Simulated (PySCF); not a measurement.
Species: C5H9F2N.
Geometry (GFN2-xTB, Å), atoms numbered from 1 in this order:
```
atom  x, y, z in Å
F1     2.7726   -0.4071   -0.3143
C2     1.7363    0.3120    0.2361
C3     0.5658    0.3698   -0.7574
C4    -0.6082    1.1590   -0.1752
C5    -1.3576    0.1167    0.6550
F6    -0.9422    0.1775    1.9741
C7    -0.9636   -1.2371    0.0484
N8    -0.0373   -0.9205   -1.0311
H9     2.1232    1.3117    0.4541
H10    1.4572   -0.1934    1.1649
H11    0.9337    0.7935   -1.6977
H12   -1.2506    1.5123   -0.9789
H13   -0.2963    2.0010    0.4389
H14   -2.4371    0.2840    0.6848
H15   -1.8282   -1.7592   -0.3695
H16   -0.5311   -1.8648    0.8386
H17    0.6565   -1.6436   -1.1808
```

Method: PySCF 2.14.0, density-fitted response routines, TDDFT PBE0/def2-SVPD, vertical, gas phase, core orbitals frozen in the response.

Ground-to-excited transition dipoles (e·a0, same axes as the geometry; the sign carries no meaning), for the states with f of 0.002 or more among the lowest 6:

```csv
state,E (eV),μx,μy,μz
S1,6.152,-0.152,-0.070,-0.054
S2,6.463,-0.125,-0.097,0.037
S3,7.016,-0.231,-0.208,-0.095
S4,7.225,0.108,0.146,-0.092
S5,7.447,-0.196,-0.067,-0.077
S6,7.761,-0.120,0.198,-0.201
```

Task: Work out the oscillator strengths.

Result: f = (2/3) ΔE |μ|² with ΔE in hartree (27.2114 eV).

```tsv
state	|μ|² (au)	|μ| (D)	f
S1	0.031	0.45	0.005
S2	0.026	0.41	0.004
S3	0.106	0.83	0.018
S4	0.042	0.52	0.007
S5	0.049	0.56	0.009
S6	0.094	0.78	0.018
```

Task: Which bond between heavy atoms lies closest to the direction of the S3 transition dipole?

Result: C3–N8, at 23° from it; next C2–C3 at 45°.

Task: What angle do the transition dipoles of S3 and S6 make?

Result: |cos θ| = |μa·μb| / (|μa| |μb|) = 0.06, so θ ≈ 87° (taken between 0 and 90°, since the signs are arbitrary).

Task: How is the summed strength of these states shared among x, y and z?

Result: (2/3) Σ ΔE μα² gives 0.027 for x, 0.022 for y and 0.012 for z, 0.061 in all.

The run took 51 s wall on Arm Neoverse V1, one thread, no GPU, shared host with 64 logical CPUs at a one-minute load of 80, and the process peaked at 0.95 GiB of memory.

One conformer stands for the species.

Without π bonds the low states may be Rydberg-like; a valence basis with one diffuse set may place them up to an eV too high.
